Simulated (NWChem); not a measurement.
```csv
,SMILES,formula,geometry optimised at
A,[OH][InH][F],InH2OF,PBE0/def2-SVP
B,CC[Te]N,C2H7NTe,PBE-D3(BJ)/def2-SVP
C,[Cl][Sb]([Br])[Br],SbBr2Cl,PBE0/def2-SVP
D,F[Si](I)(I)I,SiI3F,PBE0/def2-SVP
```

Question: Rank by dipole moment, lowest first, as NWChem gives it at Hartree-Fock/STO-3G, non-relativistic. Flexible species stand in one conformer each, which need not be the lowest.

Answer: D (0.62 D), A (0.87 D), C (2.18 D), B (2.89 D)
